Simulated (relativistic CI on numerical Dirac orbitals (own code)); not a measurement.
Computed by Dirac-Coulomb-Breit CI, separate exchange-only KLI orbitals for each configuration, a model potential for QED, unscaled Slater integrals (own radial code, finite nucleus).

Configurations in the expansion (outside the closed core [Ar] 3d10): 4s2 4p6 4d, 4s2 4p6 4f, 4s2 4p5 4d2, 4s2 4p5 4d 4f, 4s 4p6 4d2, 4s 4p6 4d 4f, 4s2 4p6 5s, 4s2 4p6 5p, 4s2 4p6 5d, 4p6 4d2 4f, 4s2 4p5 4d 5s, 4s2 4p6 5f, 4s2 4p5 4d 5p, 4s 4p6 4f 5s, 4s2 4p6 5g, 4s2 4p5 4d 5d, 4s 4p6 4d 5s, 4p6 4d3, 4p5 4d4, 4p5 4d3 4f, 4p6 4d 4f2, 4p6 4f3, 4p5 4d2 4f2, 4p5 4d 4f3, 4p6 4f2 5s, 4s 4p6 4f2, 4s 4p5 4f3, 4s 4p6 4f 5p, 4s 4p5 4f2 5p, 4p6 4f2 5p. Double excitations out of closed p, d and f shells are left out; levels of such configurations are missing from the list, as are those of other unlisted configurations, and high levels can miss mixing partners. These lack a partner that the ground configuration has and come out too high: 4s2 4p5 4d 5s, 4s2 4p5 4d 5p, 4s2 4p5 4d 5d, 4s2 4p6 5d, 4s2 4p6 5f.

At this charge energies of transitions that change n are usually good to better than 1 %, and those within a shell (Δn = 0) to a few per cent.

Outline of the computed level scheme of At XLIX. Lowest level of each configuration: 4s2 4p6 4d 2D_3/2 at 0.000 eV; 4s2 4p5 4d2 4D°_3/2 at 193.310 eV; 4s2 4p6 4f 2F°_5/2 at 295.564 eV; 4s2 4p5 4d 4f 4G_5/2 at 459.787 eV.

Some strong electric-dipole decays among the lowest 45 levels: 4s2 4p5 4d2 2D°_3/2 → 4s2 4p6 4d 2D_3/2 (7.8e+12 s⁻¹); 4s2 4p5 4d2 2D°_5/2 → 4s2 4p6 4d 2D_5/2 (5.7e+12 s⁻¹); 4s2 4p5 4d2 2P°_3/2 → 4s2 4p6 4d 2D_5/2 (5.1e+12 s⁻¹); 4s2 4p5 4d2 2F°_7/2 → 4s2 4p6 4d 2D_5/2 (4.9e+12 s⁻¹); 4s2 4p5 4d2 2P°_1/2 → 4s2 4p6 4d 2D_3/2 (3.9e+12 s⁻¹); 4s2 4p6 4f 2F°_5/2 → 4s2 4p6 4d 2D_3/2 (2.5e+12 s⁻¹); 4s2 4p5 4d2 2D°_5/2 → 4s2 4p6 4d 2D_5/2 (1.9e+12 s⁻¹); 4s2 4p5 4d2 2P°_1/2 → 4s2 4p6 4d 2D_3/2 (1.7e+12 s⁻¹).

LS names give the leading component of a level, which can be under half, so a name can repeat, a term be missing and a line seem to break the LS rules.

Cost: the run behind this took 13 s of wall time on one thread of Arm Neoverse V2. The host was shared with other jobs, which can slow a run.
